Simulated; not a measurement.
Reactions of FGaH2OS, SMILES `[OH][Ga]([F])[SH]`.

Gas-phase electronic energies from the program, PBE0-D4/def2-TZVP geometries. CCSD(T)/CBS is the MP2 limit (def2-TZVPP, def2-QZVPP) plus CCSD(T) − MP2 in def2-TZVPP, frozen cores. This one scheme is used for every species. DFT in def2-TZVPP. For Br, Ga outer-core shells are correlated without core-valence functions, which leaves a few kJ/mol of doubt a bond. Scalar relativity is left out up to krypton. One conformer a species, not always the lowest.

```csv
reaction,HF/CBS(def2) (kJ/mol),MP2/CBS(def2) (kJ/mol),CCSD/CBS(def2) (kJ/mol),PBE-D4 (kJ/mol),CCSD(T)/CBS(def2) (kJ/mol)
`[OH][Ga]([F])[SH]` + `CN(C)[SiH3]` → `C[N](C)[Ga]([OH])[SH]` + `F[SiH3]`,-29,-44,-41,-27,-42
`[OH][Ga]([F])[SH]` + H₂O → `[OH][Ga]([OH])[F]` + H₂S,30,42,39,44,40
`[OH][Ga]([F])[SH]` + CH₃OH → `C[O][Ga]([OH])[SH]` + H–F,48,22,28,32,25
`[OH][Ga]([F])[SH]` + `O[CH2][Al]([SH])[Br]` → `O[CH2][Ga]([OH])[F]` + `[SH][Al]([SH])[Br]`,-7,-24,-20,-24,-22
`[OH][Ga]([F])[SH]` + H₂ → `[OH][GaH][SH]` + H–F,64,63,56,60,58
`[OH][Ga]([F])[SH]` + `N=C(N)BCl` → `[F][Ga]([SH])[Cl]` + `N=C(N)BO`,-121,-96,-103,-98,-100
`[OH][Ga]([F])[SH]` + `[OH][Al]([OH])[Cl]` → `[OH][Ga]([OH])[F]` + `[OH][Al]([SH])[Cl]`,61,58,60,57,59
`[OH][Ga]([F])[SH]` + H–F → `[F][Ga]([F])[SH]` + H₂O,-32,-15,-19,-22,-18
`[OH][Ga]([F])[SH]` + HCl → `[OH][Ga]([F])[Cl]` + H₂S,-33,-15,-18,-13,-16
`[OH][Ga]([F])[SH]` + `COC(N)N` → `C[O][Ga]([F])[SH]` + `NC(N)O`,19,22,21,20,21
```

Largest T1 diagnostic: 0.014, for `[OH][Ga]([OH])[F]`.

Wall-clock times of runs on species here (2 to 14 atoms): PBE-D4/def2-TZVPP single point (26 runs), 0.1 to 16 s each on 2 to 4 threads, plus one NVIDIA H100 GPU for one of the runs; PBE0-D4/def2-TZVP vibrational analysis (20 runs), 0.15 s to 3.1 min each on 2 to 4 threads, plus one NVIDIA H100 GPU for one of the runs. They ran on various AMD EPYC, Arm Neoverse and Intel Xeon processors (where recorded). Some hosts and some GPUs were shared, so the times are rough. The program was a development build.
